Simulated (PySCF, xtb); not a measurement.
One start, two levels: [B4]+, start arrangement: butterfly.

```xyz
4

B     -0.9066    -0.0916    -0.0289
B      0.0450     1.1601    -0.6001
B      0.6840    -0.3802    -0.4676
B      0.1776    -0.6883     1.0966
```
Charge +1, spin multiplicity 2.

With GFN2-xTB in xtb 6.7.1 the first stationary point (minimum) lies 180.5 kJ/mol below the start; the atoms rearrange to a network that is planar, 4 bonds (4 B with 2 neighbours); point group D4h.

Q: What does PBE0-D3(BJ)/def2-SVP, unrestricted, density fitting (PySCF) give from the same start?

A: A different structure: the first stationary point (minimum) lies 41.02 kJ/mol below the start; the network of the start is kept, and the end is planar, 5 bonds (2 B with 2 neighbours, 2 B with 3 neighbours); point group D2h.
Bond lengths (Å): B1–B2 1.601, B1–B3 1.636, B1–B4 1.608, B2–B3 1.601, B3–B4 1.608; angles (°): B2–B1–B3 59.3, B2–B1–B4 118.7, B3–B1–B4 59.4, B1–B2–B3 61.4, B1–B3–B2 59.3, B1–B3–B4 59.4, B2–B3–B4 118.7, B1–B4–B3 61.1. The multiplicity was held at 2; other spin states were not compared, and one may lie lower.
GFN2-xTB: This xTB method has no spin polarisation; the multiplicity only sets the occupations.
PBE0-D3(BJ): Another start of this set ends 60.3 kJ/mol lower at this level (planar, 4 bonds (4 B with 2 neighbours); D2h).
PBE0-D3(BJ): <S²> is 1.40 against 0.75 for a pure state, so the energy is that of a mixture of spin states. Bonds are judged by distance (1.2 times the sum of covalent radii, 1.32 for bridging hydrogen, 1.5 where pieces are held stiffly; atoms across a flat four-ring of two O, N, S or halogen bridges, and doubly bridged s-block atoms, are not joined).
